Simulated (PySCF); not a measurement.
Spin states and ions at one geometry of [Tl(NC)2]−

PySCF 2.14.0, RKS r2SCAN, Tl def2-SVP with ECP60, N def2-SVP, C def2-SVP; non-relativistic Hamiltonian with scalar-relativistic core potentials where named; density fitting; no spin-orbit coupling; singlets restricted, open shells unrestricted. The geometry is relaxed for charge -1, singlet, vacuum:

```xyz
5

Tl   -1.3394    0.1284    0.0000
N     0.2478   -0.0238    1.8018
C     0.5901   -0.0566    2.9335
N     0.2478   -0.0238   -1.8018
C     0.5901   -0.0566   -2.9335
```

Energies count from the relaxed state; an electron taken off or put on is at rest in vacuum. Charges and spins are Mulliken's.

```tsv
state	energy (eV)	spin squared	charge on Tl1 (e)	spin on Tl1 (e)	dipole about the centre of mass (D)
charge -1, singlet, vacuum	0.00	0.00	0.32	0.00	8.23
charge 0, doublet, vacuum	4.36	0.76	0.66	0.18	4.53
```

Question: What does the state charge -1, triplet, vacuum give?

Answer: energy (eV) 3.35, spin squared 2.01, charge on Tl1 (e) -0.05, spin on Tl1 (e) 1.37, dipole about the centre of mass (D) 6.06.

With an electron taken off (doublet) the charges change, summed by element, by Tl +0.34 e, N +0.09 e, C +0.57 e. The vertical ionisation energy is 4.36 eV, against −ε(HOMO) = 1.89 eV of the relaxed state. The level lies 2.5 eV too high, as is usual for semilocal functionals and global hybrids, which keep a self-interaction error.

Open shells may have lower solutions than those found. Hard to converge, so the more doubtful: charge 0, doublet, vacuum.

No frequency check is given that shows the relaxed geometry to be a minimum.

Timing: 4 timed runs behind this (inputs of 5 atoms) needed 5 to 70 s of wall time each, on 2 threads of Arm Neoverse V1. The hosts were shared, so the times are rough.
